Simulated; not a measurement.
Geometry optimisation, DFT PBE, scalar-relativistic, plane waves, PAW.

Input file:

```yaml
crystal:
  lattice:
    - [7.67918, 0.0, 0.0]
    - [0.0, 7.67918, 0.0]
    - [0.0, 0.0, 19.219735]
  atoms:
    - { symbol: H, position: [0.40939201, 0.0, 0.05202985] }
    - { symbol: H, position: [0.09060797, 0.0, 0.05202985] }
    - { symbol: H, position: [0.90939198, 0.0, 0.05202985] }
    - { symbol: H, position: [0.59060795, 0.0, 0.05202985] }
    - { symbol: H, position: [0.40939201, 0.49999998, 0.05202985] }
    - { symbol: H, position: [0.09060797, 0.49999998, 0.05202985] }
    - { symbol: H, position: [0.90939198, 0.49999998, 0.05202985] }
    - { symbol: H, position: [0.59060795, 0.49999998, 0.05202985] }
    - { symbol: Si, position: [0.24999999, 0.0, 0.09706169] }
    - { symbol: Si, position: [0.74999997, 0.0, 0.09706169] }
    - { symbol: Si, position: [0.24999999, 0.49999998, 0.09706169] }
    - { symbol: Si, position: [0.74999997, 0.49999998, 0.09706169] }
    - { symbol: Si, position: [0.24999999, 0.24999999, 0.16769222] }
    - { symbol: Si, position: [0.74999997, 0.24999999, 0.16769222] }
    - { symbol: Si, position: [0.24999999, 0.74999997, 0.16769222] }
    - { symbol: Si, position: [0.74999997, 0.74999997, 0.16769222] }
    - { symbol: Si, position: [0.0, 0.24999999, 0.23832274] }
    - { symbol: Si, position: [0.49999998, 0.24999999, 0.23832274] }
    - { symbol: Si, position: [0.0, 0.74999997, 0.23832274] }
    - { symbol: Si, position: [0.49999998, 0.74999997, 0.23832274] }
    - { symbol: Si, position: [0.0, 0.0, 0.30895327] }
    - { symbol: Si, position: [0.49999998, 0.0, 0.30895327] }
    - { symbol: Si, position: [0.0, 0.49999998, 0.30895327] }
    - { symbol: Si, position: [0.49999998, 0.49999998, 0.30895327] }
    - { symbol: Si, position: [0.24999999, 0.09690689, 0.37438081] }
    - { symbol: Si, position: [0.74999997, 0.09690689, 0.37438081] }
    - { symbol: Si, position: [0.24999999, 0.40309309, 0.37438081] }
    - { symbol: Si, position: [0.74999997, 0.40309309, 0.37438081] }
    - { symbol: Cl, position: [0.74999997, -0.00124223, 0.47970149] }
    - { symbol: Cl, position: [0.24999999, 0.5012422, 0.47970149] }
    - { symbol: Cl, position: [0.74999997, 0.5012422, 0.47970149] }
    - { symbol: C, position: [1.00930604, 0.77874308, 0.46357223], spin: 1.0 }
    - { symbol: F, position: [1.14443862, 0.78773061, 0.50415552] }
    - { symbol: F, position: [0.87417346, 0.76975555, 0.50415552] }
magnetization:
  spin_polarized: true
basis:
  ecutwfc: 420.0
kpoints:
  mp_grid: { grid: [2, 2, 1] }
hamiltonian:
  xc: pbe
  pseudopotentials: { kind: paw, paw: { folder: soft_1 } }
scf:
  occupations: { method: fermi_dirac, width: 0.02 }
  lower_state_search: "off"
relax:
  f_tol: 0.03
  max_steps: 60
  adjacent_minimum: "off"
  constraints: [{ sites: [0, 1, 2, 3, 4, 5, 6, 7, 8, 9, 10, 11] }]
output:
  write_density: true
  write_potential: true
  elf: true
  volumetric_format: npy
```

Command:

```bash
$ dft run input.yaml --threads 4 --pin off --max-ram 10240MiB --backend cpu --events-out ev --progress --plain --runs-dir out
```

Question: Where does it end, and by what steps?

Answer: The run converged. Limits of this set-up: thin slab, slab without dipole correction, no dispersion correction for a molecule that may bind weakly, a typed lattice constant that wasn't relaxed here. After 30 steps the energy has fallen by 5.291 eV; F33 moved furthest, 2.70 Å. Joined: Si25–C32 (3.51 → 1.86 Å).

```
step  energy less start (eV)  largest force component (eV/Å)  accepted
   0                  0.0000                           5.338       yes
   2                 -2.8968                           0.495       yes
   4                 -3.2344                           0.288       yes
   6                 -3.3733                           0.161       yes
   8                 -3.4300                           0.983       yes
  10                 -3.5010                           0.299       yes
  12                 -3.5432                           0.312       yes
  14                 -3.6239                           0.833       yes
  16                 -3.8974                           0.502       yes
  18                 -4.4789                           1.071       yes
  20                 -5.0190                           1.296       yes
  22                 -5.2229                           0.326       yes
  24                 -5.2609                           0.309       yes
  26                 -5.2865                           0.144       yes
  28                 -5.2898                           0.084       yes
  30                 -5.2905                           0.018       yes
```

```xyz
34
Lattice="7.6792 0.0000 0.0000 0.0000 7.6792 0.0000 0.0000 0.0000 19.2197" Properties=species:S:1:pos:R:3
H 3.144 0.000 1.000
H 0.696 0.000 1.000
H 6.983 0.000 1.000
H 4.535 0.000 1.000
H 3.144 3.840 1.000
H 0.696 3.840 1.000
H 6.983 3.840 1.000
H 4.535 3.840 1.000
Si 1.920 0.000 1.865
Si 5.759 0.000 1.865
Si 1.920 3.840 1.865
Si 5.759 3.840 1.865
Si 1.911 1.919 3.170
Si 5.752 1.919 3.168
Si 1.922 5.760 3.272
Si 5.762 5.760 3.272
Si -0.010 1.912 4.498
Si 3.833 1.919 4.491
Si 0.003 5.759 4.683
Si 3.843 5.764 4.677
Si -0.006 0.075 5.977
Si 3.837 0.082 5.961
Si 0.004 3.757 5.961
Si 3.849 3.763 5.954
Si 1.900 0.723 7.195
Si 5.747 0.713 7.175
Si 1.934 3.141 7.170
Si 5.765 3.138 7.175
Cl 5.644 0.034 9.137
Cl 1.954 3.849 9.121
Cl 5.770 3.836 9.130
C 9.384 7.904 8.975
F 10.126 8.382 9.973
F 8.728 6.814 9.373
```

Whether the end is a true minimum wasn't checked by a vibrational analysis.

Run time: 13 min on 4 threads of Arm Neoverse V1, on a shared host, peak memory 2.7 GiB.
